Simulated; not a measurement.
Isolated molecules relaxed with PBE0-D4/def2-TZVP; ΔE leaves out vibrations. CCSD(T)/CBS adds triple-zeta CCSD(T) − MP2 to the extrapolated MP2 energy (def2 sets, frozen cores). DFT in def2-TZVPP. One conformer a species, not always the lowest.

Reaction (cleavage of the Si–Si bond): `F[SiH2][SiH](Cl)Cl` + `BCS` → `BCS[SiH2]F` + dichlorosilane

`F[SiH2][SiH](Cl)Cl`:

```xyz
8

F     1.513   -0.641   -1.670
Si    0.085   -0.756   -0.953
Si   -0.065    0.809    0.785
Cl    1.370    0.429    2.196
Cl   -1.931    0.542    1.602
H    -0.060   -2.121   -0.393
H    -0.969   -0.494   -1.965
H     0.056    2.232    0.398
```

`BCS`:

```xyz
8

B     0.530   -0.289    0.851
C     0.180   -0.019   -0.632
S    -1.507    0.477   -1.066
H    -0.210   -0.003    1.748
H     1.602   -0.760    1.105
H     0.453   -0.886   -1.244
H     0.888    0.766   -0.944
H    -1.936    0.713    0.183
```

`BCS[SiH2]F`:

```xyz
11

B     2.254    0.267    0.573
C     0.851   -0.094    0.013
S    -0.543    0.708    0.869
Si   -2.147    0.019   -0.305
F    -2.398   -1.552   -0.121
H     2.404    0.943    1.546
H     3.208   -0.177    0.004
H     0.760   -1.187    0.088
H     0.821    0.122   -1.062
H    -1.854    0.209   -1.746
H    -3.357    0.743    0.140
```

`Cl[SiH2]Cl`:

Z-matrix (Å, degrees):
```
Si
Cl 1 2.040
Cl 1 2.040 2 110.1
H 1 1.476 2 108.5 3 -118.6
H 1 1.476 2 108.5 3 118.6
```

| level | ΔE (kJ/mol) |
| --- | --- |
| r2SCANh-D4 | -80.9 |
| revPBE | -69.2 |
| MP2/def2-SVP | -89.5 |
| CCSD(T)/def2-TZVPP | -81.1 |

Question: What does CCSD(T)/CBS give? (Best estimate.)

Answer: Computed: -81.9 kJ/mol. The listed levels differ from it by 1.0, 12.7, -7.6, 0.8 kJ/mol.

Question: What do rigid-rotor, harmonic-oscillator terms from PBE0-D4/def2-TZVP frequencies (298.15 K, 1 bar) make of the CCSD(T)/CBS value? (Estimate.)

Answer: The calculation gave: ΔZPE = +3.2 kJ/mol, ΔH = -81.0 kJ/mol, ΔS = -21 J/(mol·K), ΔG = -74.7 kJ/mol. Modes under 50 cm⁻¹ make the entropy rough.

Largest T1 diagnostic among the species: 0.011.

From PBE to PBE0 (25 % exact exchange), in def2-TZVPP and without D4, ΔE moves by −4.4 kJ/mol. Leaving LDA and LC-ωPBE aside and taking each functional with its dispersion term where it has one, the values, not all of them listed here, spread over 14.6 kJ/mol, from ωB97M-V to PBE-D4.

CCSD(T)/CBS has its own doubt, a few kJ/mol and more with outer-core shells, so smaller differences from it don't rank the levels.

Wall-clock times of runs on species here (5 to 11 atoms): CCSD(T)/def2-SVP single point (4 runs), 0.55 to 3.8 s each; LC-wPBE/def2-TZVPP single point (3 runs), 2 to 2.3 s each; r2SCANh-D4/def2-TZVPP single point (4 runs), 3.9 to 4.7 s each; B97M-V/def2-TZVPP single point (4 runs), 6.5 to 8.5 s each; CCSD(T)/def2-TZVPP single point (4 runs), 7 s to 3 min each; PBE0-D4/def2-TZVP vibrational analysis (4 runs), 25 s to 2 min each. They ran on 2 to 4 threads of Arm Neoverse V1 or Intel Xeon at 2.6 GHz (where recorded). Some hosts were shared with other jobs. The program was a development build.
